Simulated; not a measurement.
Reaction (formal exchange of groups at the Si–C bond): `C[SiH2]C=C(F)F` + `N[SiH](O)Cl` → `C[SiH2][SiH](N)O` + `FC(F)=CCl`

Calculated with an electronic-structure code (gas phase, PBE0-D4/def2-TZVP geometries, no zero-point term in ΔE). CCSD(T)/CBS adds triple-zeta CCSD(T) − MP2 to the extrapolated MP2 energy (def2 sets, frozen cores). Each species was taken in one conformer, which may not be the lowest.

`C[SiH2]C=C(F)F`:

Z-matrix (Å, degrees):
```
C
Si 1 1.868
H 1 1.092 2 110.9
H 1 1.092 2 110.6 3 -120.1
H 1 1.093 2 110.6 3 120.2
C 2 1.862 1 112.0 3 59.7
H 2 1.487 1 110.6 3 -58.9
H 2 1.488 1 109.7 3 -178.2
C 6 1.318 2 123.5 1 60.1
H 6 1.084 2 121.3 1 -119.9
F 9 1.314 6 126.2 2 -179.9
F 9 1.317 6 124.9 2 0.2
```

`N[SiH](O)Cl`:

```xyz
8

N     0.989    0.490   -0.489
Si   -0.556   -0.090   -0.078
O    -0.454   -1.416    0.868
Cl   -1.463    1.493    0.874
H     1.150    1.474   -0.619
H     1.643   -0.078   -1.003
H    -1.439   -0.512   -1.180
H     0.130   -1.361    1.627
```

`C[SiH2][SiH](N)O`:

Cartesian coordinates in Å:
```
C -1.589 -1.138 -1.410
Si -1.119 0.368 -0.394
Si 0.827 0.030 0.859
N 1.457 1.527 1.394
O 1.793 -0.840 -0.172
H -0.760 -1.422 -2.061
H -2.467 -0.940 -2.028
H -1.812 -1.987 -0.760
H -2.230 0.744 0.527
H -0.890 1.539 -1.292
H 0.635 -0.744 2.120
H 1.932 1.636 2.273
H 1.564 2.327 0.795
H 2.659 -1.099 0.148
```

`FC(F)=CCl`:

Cartesian coordinates in Å:
```
F 0.628 -1.458 -0.867
C 0.046 -0.659 -0.004
F -0.507 -1.337 0.965
C 0.037 0.656 -0.129
Cl -0.728 1.675 1.006
H 0.524 1.123 -0.971
```

| species | HF/def2-QZVPP energy (Eh) |
| --- | --- |
| `C[SiH2]C=C(F)F` | -605.06237 |
| `N[SiH](O)Cl` | -880.33834 |
| `C[SiH2][SiH](N)O` | -750.50239 |
| `FC(F)=CCl` | -734.80772 |

Q: Work out ΔE.

A: ΔE = (-750.50239) + (-734.80772) − (-605.06237) − (-880.33834) = 0.09060 Eh = +2.47 eV. CCSD(T)/CBS gives +2.30 eV.

Largest T1 diagnostic among the species: 0.012.

From PBE to PBE0 (25 % exact exchange), in def2-TZVPP and without D4, ΔE moves by +0.12 eV. In def2-TZVPP, CCSD(T) changes the Hartree–Fock value by −0.19 eV (the triples alone add −0.03 eV) and MP2 changes it by −0.06 eV.

Wall-clock times of runs on species here (6 to 14 atoms): PBE0-D4/def2-TZVPP single point (4 runs), 1.7 to 6 s each; MP2/def2-QZVPP single point (4 runs), 9.5 to 48 s each; PBE0-D4/def2-TZVP relaxation (4 runs), 15 to 48 s each; PBE0-D4/def2-TZVP vibrational analysis (2 runs), 53 s to 2.2 min each; CCSD(T)/def2-TZVPP single point (4 runs), 32 s to 9.9 min each. They ran on 2 to 4 threads of various AMD EPYC, Arm Neoverse and Intel Xeon processors (where recorded). Some hosts were shared with other jobs. The program was a development build.
